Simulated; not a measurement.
Reactions of Cl3H3SiSn, SMILES `Cl[Si](Cl)(Cl)[SnH3]`.

Calculated with an electronic-structure code (gas phase, PBE0-D4/def2-TZVP geometries, no zero-point term in ΔE). CCSD(T)/CBS is the MP2 limit (def2-TZVPP, def2-QZVPP) plus CCSD(T) − MP2 in def2-TZVPP, frozen cores. This one scheme is used for every species. DFT in def2-TZVPP. B3LYP here is the variant with VWN-RPA as its local correlation; programs differ in this. No spin–orbit coupling; open shells (•) take unrestricted orbitals. Elements past krypton have def2 core potentials. For Sn outer-core shells are correlated without core-valence functions, which leaves a few kJ/mol of doubt a bond. Each species was taken in one conformer, which may not be the lowest. Close contacts that the SMILES don't draw, and that count in the energies: Sn···O 2.65 Å in `CC(=O)[O][SnH3]`.

```csv
reaction,CCSD(T)/CBS(def2) (eV)
`Cl[Si](Cl)(Cl)[SnH3]` → `Cl[Si](Cl)Cl`• + `[SnH3]`•,3.13
`Cl[Si](Cl)(Cl)[SnH3]` + `CC(C)N` → `CC(C)N[Si](Cl)(Cl)Cl` + `[SnH4]`,?
`Cl[Si](Cl)(Cl)[SnH3]` + `CCS` → `CC[S][SnH3]` + trichlorosilane,-0.34
`Cl[Si](Cl)(Cl)[SnH3]` + propene → `C=C[CH2][SnH3]` + trichlorosilane,?
`Cl[Si](Cl)(Cl)[SnH3]` → `[SiH3][Sn]([Cl])([Cl])[Cl]`,?
`Cl[Si](Cl)(Cl)[SnH3]` + HCl → `[Cl][SnH3]` + trichlorosilane,-0.66
`Cl[Si](Cl)(Cl)[SnH3]` + `N=C=O` → `O=C=N[Si](Cl)(Cl)Cl` + `[SnH4]`,-0.64
`Cl[Si](Cl)(Cl)[SnH3]` + H₂O → `O[Si](Cl)(Cl)Cl` + `[SnH4]`,-0.76
`Cl[Si](Cl)(Cl)[SnH3]` + H₂S → `S[Si](Cl)(Cl)Cl` + `[SnH4]`,-0.27
`Cl[Si](Cl)(Cl)[SnH3]` + acetic acid → `CC(=O)[O][SnH3]` + trichlorosilane,-0.24
```

**Question.** Fill in the missing values. (Best estimate.)

**Answer.** Computed: `Cl[Si](Cl)(Cl)[SnH3]` + `CC(C)N` → `CC(C)N[Si](Cl)(Cl)Cl` + `[SnH4]`: -0.48 eV; `Cl[Si](Cl)(Cl)[SnH3]` + propene → `C=C[CH2][SnH3]` + trichlorosilane: +0.43 eV; `Cl[Si](Cl)(Cl)[SnH3]` → `[SiH3][Sn]([Cl])([Cl])[Cl]`: -0.05 eV.

Largest T1 diagnostic: 0.018, for `N=C=O`.

Wall-clock times of runs on species here (2 to 16 atoms): PBE0-D4/def2-TZVPP single point (22 runs), 0.2 to 12 s each on 2 to 4 threads, plus one NVIDIA H100 GPU for one of the runs; PBE0-D4/def2-TZVP vibrational analysis (21 runs), 0.8 s to 13 min each on 2 to 4 threads, plus one NVIDIA H100 GPU for one of the runs. They ran on various AMD EPYC, Arm Neoverse and Intel Xeon processors (where recorded). Some hosts and some GPUs were shared, and the program was a development build.
